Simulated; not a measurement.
Reactions of CH$_{3}$F$_{2}$GaSe, SMILES `C[Se][Ga]([F])[F]`.

Calculated with an electronic-structure code (gas phase, PBE0-D4/def2-TZVP geometries, no zero-point term in ΔE). CCSD(T)/CBS is the MP2 limit (def2-TZVPP, def2-QZVPP) plus CCSD(T) − MP2 in def2-TZVPP, frozen cores. This one scheme is used for every species. Functionals use def2-TZVPP. For As, Ga, Se outer-core shells are correlated without core-valence functions, which leaves a few kJ/mol of doubt a bond. Scalar relativity is left out up to krypton. Each species was taken in one conformer, which may not be the lowest.

```csv
reaction,CCSD(T)/CBS(def2) (kJ/mol)
`C[Se][Ga]([F])[F]` + CH₃OH → `C[O][Ga]([F])[F]` + `C[SeH]`,61
`C[Se][Ga]([F])[F]` + silanol → `[F][Ga]([F])[O][SiH3]` + `C[SeH]`,45
`C[Se][Ga]([F])[F]` + `O[SiH2][SeH]` → `C[Se][SiH2]O` + `[F][Ga]([F])[SeH]`,4
`C[Se][Ga]([F])[F]` + arsine → `C[Se][AsH2]` + `[F][GaH][F]`,63
`C[Se][Ga]([F])[F]` + H₂S → `[F][Ga]([F])[SH]` + `C[SeH]`,?
`C[Se][Ga]([F])[F]` + `[SiH3][SeH]` → `C[Se][Se][SiH3]` + `[F][GaH][F]`,77
`C[Se][Ga]([F])[F]` + H₂ → `C[Se][GaH][F]` + H–F,?
```

Q: Fill in the missing values. (An estimate is asked.)

A: the program gave: `C[Se][Ga]([F])[F]` + H₂S → `[F][Ga]([F])[SH]` + `C[SeH]`: +17.5 kJ/mol; `C[Se][Ga]([F])[F]` + H₂ → `C[Se][GaH][F]` + H–F: +51.8 kJ/mol.

Largest T1 diagnostic: 0.015, for `[F][GaH][F]`.

Wall-clock times of runs on species here (2 to 10 atoms): PBE0-D4/def2-TZVPP single point (19 runs), 0.05 to 7 s each; PBE0-D4/def2-TZVP vibrational analysis (18 runs), 0.15 s to 5.2 min each. They ran on 2 to 4 threads of various AMD EPYC, Arm Neoverse and Intel Xeon processors (where recorded). Some hosts were shared, and the program was a development build.
